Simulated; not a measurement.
Ts0.3+, 116.7 electrons, occupied as 1s1.7 2s2 2p6 3s2 3p6 3d10 4s2 4p6 4d10 4f14 5s2 5p6 5d10 5f14 6s2 6p6 6d10 7s2 7p5 (fractional occupations, a model configuration).

All-electron calculation, Dirac Kohn-Sham, PBEsol, spin-unpolarised, spherical densities, finite nucleus; open shells fill j = l - 1/2 first; Fermi nuclear charge, rms radius 6.13 fm (estimated from 0.836 A^(1/3) + 0.57 fm). Program: a radial shooting solver on a logarithmic mesh with Libxc functionals.

Energy parts (hartree):
total: -51127.6457
kinetic: 76494.4920
electron-nucleus: -145394.7154
Hartree: 18510.7200
exchange-correlation: -738.1423

Orbitals (lengths in bohr, moments of r in powers of bohr; <r^-3> diverges for s and p1/2; r(90%) holds 90 % of the orbital's charge):
orbital  occ.  eigenvalue (hartree)  <r^-3>   <1/r>  r(90%)  small-component weight
1s1/2     1.7             -7970.202       -   209.7  0.0173                2.31e-01
2s1/2       2             -1660.068       -   57.38  0.0599                5.79e-02
2p1/2       2             -1629.561       -   59.14  0.0497                5.92e-02
2p3/2       4             -1109.324   88830   30.40  0.0690                4.29e-02
3s1/2       2             -450.3577       -   19.78   0.147                2.04e-02
3p1/2       2             -432.8062       -   20.10   0.139                2.07e-02
3p3/2       4             -305.9921   24720   12.47   0.174                1.58e-02
3d3/2       4             -275.7702    4503   12.37   0.153                1.57e-02
3d5/2       6             -255.4008    2863   11.36   0.162                1.48e-02
4s1/2       2             -132.1302       -   8.340   0.303                8.07e-03
4p1/2       2             -122.9702       -   8.345   0.299                8.05e-03
4p3/2       4             -86.26120    7413   5.766   0.362                6.17e-03
4d3/2       4             -71.38273    1334   5.601   0.357                5.94e-03
4d5/2       6             -65.75883   813.9   5.236   0.373                5.57e-03
4f5/2       6             -46.28108   224.9   5.031   0.353                5.21e-03
4f7/2       8             -44.60042   201.5   4.896   0.361                5.06e-03
5s1/2       2             -36.27516       -   3.861   0.582                3.15e-03
5p1/2       2             -31.98157       -   3.785   0.591                3.06e-03
5p3/2       4             -21.08693    2197   2.787   0.714                2.28e-03
5d3/2       4             -14.66318   363.3   2.592   0.759                2.04e-03
5d5/2       6             -13.17080   216.9   2.440   0.794                1.89e-03
6s1/2       2              -7.66507       -   1.761    1.15                1.02e-03
6p1/2       2              -5.98615       -   1.663    1.21                9.27e-04
5f5/2       6              -5.46529   47.41   2.107   0.917                1.47e-03
5f7/2       8              -5.12175   41.81   2.051   0.938                1.41e-03
6p3/2       4              -3.42188   488.9   1.240    1.52                6.18e-04
6d3/2       4              -1.37815   59.77   1.011    1.88                4.22e-04
6d5/2       6              -1.14048   33.84  0.9413    2.02                3.73e-04
7s1/2       2              -0.97883       -  0.7065    2.67                2.09e-04
7p1/2       2              -0.55180       -  0.6017    3.16                1.52e-04
7p3/2       3              -0.25009   47.71  0.4159    4.48                7.28e-05

The highest occupied level is 7p3/2 at -6.805 eV. The electron density at the nucleus is 4.966e+07 e/bohr^3. The density falls to 0.001 e/bohr^3 at r = 4.74 bohr.

Timing: the calculation behind this needed 0.21 s of wall time on one thread (processor not recorded).
